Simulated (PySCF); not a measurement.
C₂H₄BNO₂, SMILES OB1C=NCO1. Atoms are numbered in the order given.

```xyz
10

O     -0.1152    -2.1285     0.0000
B     -0.0650    -0.7788     0.0000
C     -1.2323     0.2796     0.0000
N     -0.7226     1.4613     0.0000
C      0.7145     1.3382     0.0000
O      1.0887    -0.0385     0.0000
H      0.7603    -2.5385     0.0000
H     -2.3237     0.1646     0.0000
H      1.1326     1.8338    -0.8937
H      1.1326     1.8338     0.8937
```

The structure is a stationary point at B3LYP-D3(BJ)/def2-SVP. The structure was generated by enumeration, and PubChem lists no compound with its InChIKey, so it may never have been made. The values are those of a single conformer.

The numbers are results of r2SCAN/def2-TZVP in PySCF, not measurements.

ESP charges are fitted to the potential on shells at 1.4 to 2.0 van der Waals radii. Atomic charges (e):

| atom | Löwdin | meta-Löwdin | IAO | ESP fit | Mulliken |
|---|---|---|---|---|---|
| O1 | 0.21 | -0.51 | -0.54 | -0.74 | -0.43 |
| B2 | -0.88 | 0.39 | 0.46 | 0.61 | 0.34 |
| C3 | -0.13 | -0.10 | -0.14 | 0.19 | -0.12 |
| N4 | 0.13 | -0.23 | -0.26 | -0.55 | -0.25 |
| C5 | -0.29 | 0.09 | 0.05 | 0.29 | 0.14 |
| O6 | 0.34 | -0.40 | -0.43 | -0.51 | -0.35 |
| H7 | 0.22 | 0.36 | 0.38 | 0.48 | 0.33 |
| H8 | 0.14 | 0.13 | 0.16 | 0.05 | 0.11 |
| H9 | 0.13 | 0.13 | 0.17 | 0.09 | 0.11 |
| H10 | 0.13 | 0.13 | 0.17 | 0.09 | 0.11 |

Computed Mayer and Wiberg (Löwdin basis) orders of the bonds:
| bond | Mayer | Wiberg |
|---|---|---|
| O1–B2 | 1.33 | 2.02 |
| B2–C3 | 1.04 | 1.14 |
| C3–N4 | 1.82 | 2.14 |
| N4–C5 | 1.01 | 1.38 |
| B2–O6 | 1.20 | 1.78 |
| C5–O6 | 0.95 | 1.34 |
| O1–H7 | 0.87 | 0.94 |
| C3–H8 | 0.95 | 0.86 |
| C5–H9 | 0.94 | 0.87 |
| C5–H10 | 0.94 | 0.87 |
